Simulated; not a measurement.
Species: Ra I. Configuration: [Xe] 4f14 5d10 6s1 6p6 7s2 6d1 (not the ground configuration).

Calculated with a radial shooting solver on a logarithmic mesh with Libxc functionals: scalar-relativistic Kohn-Sham, SOGGA, spin-unpolarised, spherical densities, point nucleus.

Energy parts (Ry):
total: -49932.0594
kinetic: 57770.0624
electron-nucleus: -125617.0304
Hartree: 18773.0247
exchange-correlation: -858.1161

Orbitals (lengths in bohr, moments of r in powers of bohr; r(max) is where P^2 peaks):
| orbital | occ. | eigenvalue (Ry) | r(max) | <1/r> |
|---|---|---|---|---|
| 1s | 2 | -7659.624 | 0.008774 | 113.8 |
| 2s | 2 | -1407.959 | 0.05163 | 26.77 |
| 2p | 6 | -1185.938 | 0.04364 | 22.83 |
| 3s | 2 | -349.5018 | 0.1459 | 9.892 |
| 3p | 6 | -287.1638 | 0.1476 | 8.772 |
| 3d | 10 | -229.4844 | 0.1204 | 8.180 |
| 4s | 2 | -85.98983 | 0.3258 | 4.297 |
| 4p | 6 | -65.60149 | 0.3464 | 3.815 |
| 4d | 10 | -43.87346 | 0.3503 | 3.443 |
| 4f | 14 | -20.38363 | 0.3079 | 3.087 |
| 5s | 2 | -18.16369 | 0.6883 | 1.894 |
| 5p | 6 | -12.06989 | 0.7651 | 1.635 |
| 5d | 10 | -5.41299 | 0.8805 | 1.326 |
| 6s | 1 | -2.81131 | 1.506 | 0.7920 |
| 6p | 6 | -1.40545 | 1.805 | 0.6306 |
| 6d | 1 | -0.16452 | 2.738 | 0.3570 |
| 7s | 2 | -0.28143 | 3.844 | 0.2843 |
| 7p | 0 | -0.08143 | 5.265 | 0.1954 |

The highest occupied level is 6d at -2.238 eV. The density falls to 0.001 e/bohr^3 at r = 5.59 bohr.

Time and hardware: the calculation behind this needed 0.18 s of wall time on one thread of AMD EPYC 7R43. The host was shared with other jobs, which can slow a run.
